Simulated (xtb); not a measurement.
xtb input (GFN2-xTB):

```bash
xtb mol.xyz --gfn 2 --sp --chrg -1 --uhf 1
```
mol.xyz:
```
4

Zr    -0.08261741     0.02807501     0.15627490
O     -1.25764503    -1.24985509    -0.28489020
F     -0.26147062     1.67266868    -0.96336199
F      1.74656581    -0.68646421     0.52204262
```

End of the output:

```
         :::::::::::::::::::::::::::::::::::::::::::::::::::::
         ::                     SUMMARY                     ::
         :::::::::::::::::::::::::::::::::::::::::::::::::::::
         :: total energy             -15.475869088705 Eh    ::
         :: gradient norm              0.027777333762 Eh/a0 ::
         :: HOMO-LUMO gap              0.621623830601 eV    ::
         ::.................................................::
         :: SCC energy               -15.504718759925 Eh    ::
         :: -> isotropic ES            0.229773730950 Eh    ::
         :: -> anisotropic ES          0.007814572868 Eh    ::
         :: -> anisotropic XC         -0.006949447404 Eh    ::
         :: -> dispersion             -0.002037341341 Eh    ::
         :: repulsion energy           0.028849671219 Eh    ::
         :: add. restraining           0.000000000000 Eh    ::
         :: total charge              -1.000000000017 e     ::
         :::::::::::::::::::::::::::::::::::::::::::::::::::::

           -------------------------------------------------
          |                Property Printout                |
           -------------------------------------------------

    * Orbital Energies and Occupations

         #    Occupation            Energy/Eh            Energy/eV
      -------------------------------------------------------------
         1        2.0000           -0.6124220             -16.6649
         2        2.0000           -0.6109065             -16.6236
         3        2.0000           -0.4485170             -12.2048
         4        2.0000           -0.3005557              -8.1785
         5        2.0000           -0.2864550              -7.7948
         6        2.0000           -0.2794053              -7.6030
         7        2.0000           -0.2768761              -7.5342
         8        2.0000           -0.2760914              -7.5128
         9        2.0000           -0.2746006              -7.4723
        10        2.0000           -0.1953212              -5.3150
        11        2.0000           -0.1862373              -5.0678
Note: The following floating-point exceptions are signalling: IEEE_DENORMAL
normal termination of xtb
        12        2.0000           -0.1812951              -4.9333
        13        1.0000           -0.0850293              -2.3138 (HOMO)
        14        0.0000           -0.0621850              -1.6921 (LUMO)
        15                         -0.0500499              -1.3619
        16                         -0.0141748              -0.3857
        17                         -0.0035738              -0.0972
        18                          0.1432106               3.8970
        19                          0.3763818              10.2419
        20                          0.5598945              15.2355
        21                          0.6605067              17.9733
      -------------------------------------------------------------
                  HL-Gap            0.0228443 Eh            0.6216 eV
             Fermi-level           -0.1033847 Eh           -2.8132 eV

     #   Z          covCN         q      C6AA      α(0)
     1  40 Zr       1.981     0.647   472.339    49.775
     2   8 O        0.702    -0.664    27.828     7.068
     3   9 F        0.639    -0.492    14.765     4.535
     4   9 F        0.639    -0.492    14.765     4.535

 Mol. C6AA /au·bohr⁶  :       1130.870051
 Mol. C8AA /au·bohr⁸  :     108485.911107
 Mol. α(0) /au        :         65.912630

Wiberg/Mayer (AO) data.
largest (>0.10) Wiberg bond orders for each atom

 ---------------------------------------------------------------------------
     #   Z sym  total        # sym  WBO       # sym  WBO       # sym  WBO
 ---------------------------------------------------------------------------
     1  40 Zr   3.678 --     2 O    2.059     3 F    0.810     4 F    0.810
     2   8 O    2.158 --     1 Zr   2.059
     3   9 F    0.886 --     1 Zr   0.810
     4   9 F    0.886 --     1 Zr   0.810
 ---------------------------------------------------------------------------

Topologies differ in total number of bonds
Writing topology from bond orders to xtbtopo.mol

molecular dipole:
                 x           y           z       tot (Debye)
 q only:        0.097       0.686       0.958
   full:        0.539       1.356       1.425       5.184
molecular quadrupole (traceless):
                xx          xy          yy          xz          yz          zz
 q only:       -3.366      -1.287      -3.713      -4.383       3.936       7.080
  q+dip:       -3.708      -1.003      -3.765      -4.424       4.592       7.472
   full:       -4.315      -1.996      -4.308      -4.925       4.772       8.623

           -------------------------------------------------
          | TOTAL ENERGY              -15.475869088705 Eh   |
          | GRADIENT NORM               0.027777333762 Eh/α |
          | HOMO-LUMO GAP               0.621623830601 eV   |
           -------------------------------------------------

------------------------------------------------------------------------
------------------------------------------------------------------------
 total:
 SCF:
```
